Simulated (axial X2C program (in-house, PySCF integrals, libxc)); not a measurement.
# A run on SgB⁻ that gave no curve

A calculation with an in-house relativistic program for diatomic molecules was to scan the bond of SgB⁻, spin-free and two-component.

Input file and command:
```json
{
 "zs": [
  106,
  5
 ],
 "q": -1,
 "bas": [
  "dyall-av3z",
  "dyall-av3z"
 ],
 "levels": [
  "PBE0",
  "HF",
  "TPSS",
  "M06"
 ],
 "cc": false,
 "r0": 2.28,
 "npts": 10,
 "nst": 2,
 "ntry": 6
}
```
```bash
python so2c.py task.json out
```

Keys: zs atomic numbers; q charge; bas basis sets; levels methods; cc coupled cluster on or off; r0 starting distance in Å; npts points on the curve; nst determinants followed; ntry starts of the search. HF also brings MP2.

Outcome:

No determinant converged under both Hamiltonians within the starts and the time share of the PBE0 search, so no state could be followed. This does not show that the molecule is unbound.
